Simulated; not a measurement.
The numbers below are computed, except where a source is named.
Q: The table gives one normalised radial function P(r) = r R(r) of Es2+ in [Rn] 5f11 (r in bohr). Code: a radial shooting solver on a logarithmic mesh with Libxc functionals. Model: scalar-relativistic Kohn-Sham, LDA (Slater exchange, Perdew-Wang correlation), spin-polarised, spherical densities, point nucleus; open shells are filled with parallel spins first (spin-orbit coupling, left out, can overturn this in heavy ions); hard spherical wall at 1.5 bohr.

r          P
0.0007447   0.1095
0.0008396   0.1174
0.0009543   0.1264
0.001085    0.1357
0.001233    0.1453
0.001401    0.1551
0.001592    0.1651
0.00181     0.1749
0.002041    0.1840
0.002319    0.1932
0.002636    0.2015
0.002996    0.2087
0.003405    0.2142
0.00387     0.2176
0.004398    0.2181
0.004959    0.2155
0.005636    0.2086
0.006406    0.1966
0.007281    0.1789
0.008275    0.1547
0.009405    0.1233
0.01069     0.0845
0.01205     0.0414
0.0137     -0.0111
0.01557    -0.0690
0.01769    -0.1299
0.02011    -0.1903
0.02286    -0.2456
0.02598    -0.2899
0.02929    -0.3154
0.03329    -0.3191
0.03783    -0.2924
0.043      -0.2311
0.04887    -0.1350
0.05555    -0.0093
0.06313     0.1339
0.07118     0.2666
0.0809      0.3826
0.09195     0.4450
0.1045      0.4293
0.1188      0.3222
0.135       0.1294
0.1534     -0.1194
0.173      -0.3567
0.1966     -0.5505
0.2235     -0.6198
0.254      -0.5230
0.2887     -0.2611
0.3281      0.1137
0.3729      0.5050
0.4204      0.7830
0.4778      0.8873
0.5431      0.7392
0.6172      0.3530
0.7015     -0.1874
0.7973     -0.7514
0.9062     -1.1962
1.022      -1.3921
1.161      -1.2770
1.32       -0.7919
1.5        0.0000

Which n and l does it have? It may be an empty orbital.

A: n = 6, l = 0: the number of nodes gives n - l - 1 = 5, the rise at small r (about r^(l+1), flatter next to the nucleus through relativity) gives l, and the extent must fit the shell. The curve is that of 6s down; the table hardly tells the two spins apart. 6s down: eigenvalue 77.181 eV, 5 radial nodes at r = 0.0133, 0.0560, 0.145, 0.316, 0.673 bohr, <r> = 0.943 bohr, 90 % of the charge inside 1.25 bohr.

Cost: the calculation behind this took 0.35 s of wall time on one thread (processor not recorded).
